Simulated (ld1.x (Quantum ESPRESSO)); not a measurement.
**N PAW: all-electron and pseudo phase curves**

- Element: nitrogen
- Generator: ld1.x (Quantum ESPRESSO) 7.5
- Type: PAW
- Functional: PBE
- Relativity: non-relativistic
- Frozen core: [He]
- Valence charge: 5
- Reference configuration: 2s2 2p3
- Partial waves: 2s (bound): rcut 0.90, rcutus 1.20 bohr; 2s channel at 1.4 Ry: rcut 0.90, rcutus 1.20 bohr; 2p (bound): rcut 2.35, rcutus 2.75 bohr; 2p channel at 0.25 Ry: rcut 2.35, rcutus 2.75 bohr
- Local potential: all-electron potential smoothed inside 1.75 bohr (lloc = -1)
- Core correction: Bessel-smoothed model core inside 0.80 bohr
- Augmentation charge: PSQ, inside the norm-conserving radii

The phase is arctan(r·u′/u) with u = r·R(r), unwrapped; energies in Ry, scanned from -3 to 5 Ry. A pole is an energy at which the radial function vanishes at the test radius. The pseudo phase is shifted by a multiple of π to meet the all-electron one at the reference energy, and phase errors are pseudo minus all-electron; the curves can meet again beyond the range given. Levels narrower than the energy grid can be missing from the lists of poles.

Question: For each channel, where are the poles, and over which energies does the pseudopotential scatter like the atom?

Answer:

```json
{"channel": "s", "radius (bohr)": "3.00", "reference energy (Ry)": "-1.36", "poles, all-electron": "-1.28, 2.80", "poles, pseudo": "-1.28, 2.80", "unbroken range about the reference energy with phases within 0.05 rad": "the whole range", "phase error 1 Ry above the reference energy (rad)": "+0.000"}
{"channel": "p", "radius (bohr)": "3.00", "reference energy (Ry)": "-0.52", "poles, all-electron": "-0.38, 3.03", "poles, pseudo": "-0.38, 2.18", "unbroken range about the reference energy with phases within 0.05 rad": "below 0.9", "phase error 1 Ry above the reference energy (rad)": "-0.002"}
```

The ghost test of this file was not conclusive. Its overlap operator is not positive definite in a basis up to 400 Ry (lowest eigenvalue s -0.47), so the file is unfit for use: the generalised eigenproblem breaks down once the basis is large enough, and its test numbers describe a broken file.

Phases in the s channel:

```
E (Ry)  all-electron  pseudo
 -3.00         1.362   1.362
 -2.52         1.335   1.335
 -2.04         1.288   1.288
 -1.56         1.043   1.043
 -1.08        -1.746  -1.746
 -0.60        -1.877  -1.877
 -0.12        -2.021  -2.021
  0.36        -2.366  -2.366
  0.84        -3.474  -3.474
  1.32        -4.289  -4.289
  1.80        -4.531  -4.531
  2.28        -4.640  -4.640
  2.76        -4.708  -4.708
  3.24        -4.761  -4.761
  3.72        -4.813  -4.813
  4.20        -4.878  -4.877
  4.68        -4.980  -4.978
```

Time and hardware: the run behind this took 2.9 s on one thread (processor not recorded).
